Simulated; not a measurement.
Species: the gadolinium ion Gd4+. Configuration: [Xe] 4f6.

All-electron calculation, Dirac Kohn-Sham, AM05, spin-unpolarised, spherical densities, finite nucleus; open shells are shared between the two j in proportion to 2j + 1; Fermi nuclear charge, rms radius 5.1569 fm. Program: a radial shooting solver on a logarithmic mesh with Libxc functionals.

Energy parts (hartree):
| part | energy |
|---|---|
| total | -11268.9396 |
| kinetic | 12284.6414 |
| electron-nucleus | -27587.5326 |
| Hartree | 4274.8973 |
| exchange-correlation | -240.9456 |

Orbitals (lengths in bohr, moments of r in powers of bohr; <r^-3> diverges for s and p1/2; r(max) is where P^2 peaks; r(90%) holds 90 % of the orbital's charge):
| orbital | occ. | eigenvalue (hartree) | r(max) | <r^-3> | <1/r> | r(90%) |
|---|---|---|---|---|---|---|
| 1s1/2 | 2 | -1839.090 | 0.01393 | - | 71.59 | 0.0396 |
| 2s1/2 | 2 | -305.0001 | 0.07923 | - | 17.08 | 0.144 |
| 2p1/2 | 2 | -289.7849 | 0.05983 | - | 17.07 | 0.128 |
| 2p3/2 | 4 | -264.2518 | 0.06566 | 9893 | 15.08 | 0.137 |
| 3s1/2 | 2 | -68.96584 | 0.2247 | - | 6.224 | 0.359 |
| 3p1/2 | 2 | -62.36077 | 0.2118 | - | 6.142 | 0.351 |
| 3p3/2 | 4 | -57.12487 | 0.2242 | 2096 | 5.639 | 0.370 |
| 3d3/2 | 4 | -45.68780 | 0.1780 | 352.3 | 5.519 | 0.342 |
| 3d5/2 | 6 | -44.54619 | 0.1814 | 313.2 | 5.394 | 0.347 |
| 4s1/2 | 2 | -15.24055 | 0.5158 | - | 2.611 | 0.793 |
| 4p1/2 | 2 | -12.66642 | 0.5198 | - | 2.506 | 0.820 |
| 4p3/2 | 4 | -11.48942 | 0.5461 | 472.1 | 2.335 | 0.862 |
| 4d3/2 | 4 | -7.23839 | 0.5531 | 67.72 | 2.122 | 0.941 |
| 4d5/2 | 6 | -7.02431 | 0.5615 | 59.38 | 2.079 | 0.956 |
| 4f5/2 | 2.57143 | -1.98887 | 0.5564 | 8.970 | 1.601 | 1.33 |
| 4f7/2 | 3.42857 | -1.95850 | 0.5609 | 8.677 | 1.585 | 1.34 |
| 5s1/2 | 2 | -3.34725 | 1.179 | - | 1.036 | 1.85 |
| 5p1/2 | 2 | -2.59855 | 1.271 | - | 0.9335 | 2.05 |
| 5p3/2 | 4 | -2.41368 | 1.340 | 73.90 | 0.8769 | 2.15 |

The highest occupied level is 4f7/2 at -53.294 eV. The electron density at the nucleus is 6.267e+05 e/bohr^3. The density falls to 0.001 e/bohr^3 at r = 3.09 bohr.

Run time: the calculation behind this took 0.19 s of wall time on one thread (processor not recorded).
